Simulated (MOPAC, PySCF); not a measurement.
C₂H₈B₂, SMILES `BCCB`, neutral singlet in the gas phase. 

Cartesian coordinates (Å):
SMILES: BCCB
```xyz
12

B      1.5552     0.7434    -0.3057
C      0.7368    -0.5748    -0.2354
C     -0.5945    -0.5482     0.5244
B     -1.7031     0.4081     0.0061
H      1.1952     1.7423     0.2447
H      2.5838     0.7705    -0.9115
H      1.4184    -1.3420     0.1661
H      0.5835    -0.9106    -1.2718
H     -1.0471    -1.5506     0.5873
H     -0.4297    -0.2939     1.5823
H     -1.5500     1.0872    -0.9663
H     -2.7486     0.4687     0.5797
```
Charge 0, spin multiplicity 1.

All levels are single points at this geometry (B3LYP-D3(BJ)/def2-TZVP); Pople sets use spherical d functions. Orbital energies aren't observables, and empty levels follow the basis.

ωB97X-D3(BJ)/def2-TZVP in PySCF gives dipole (D) = 1.05.

Task: Estimate the dipole (D) from each of these levels: B3LYP/6-311+G** in PySCF; BP86/6-31G* in PySCF; M06-2X/6-31G* in PySCF; SVWN5/6-31G* in PySCF; AM1 in MOPAC; PM3 in MOPAC; PM6 in MOPAC; PM7 in MOPAC.

Result: 
| level | dipole (D) |
|---|---|
| B3LYP/6-311+G** in PySCF | 1.04 |
| BP86/6-31G* in PySCF | 1.25 |
| M06-2X/6-31G* in PySCF | 1.00 |
| SVWN5/6-31G* in PySCF | 1.34 |
| AM1 in MOPAC | 0.92 |
| PM3 in MOPAC | 1.42 |
| PM6 in MOPAC | 0.98 |
| PM7 in MOPAC | 0.69 |
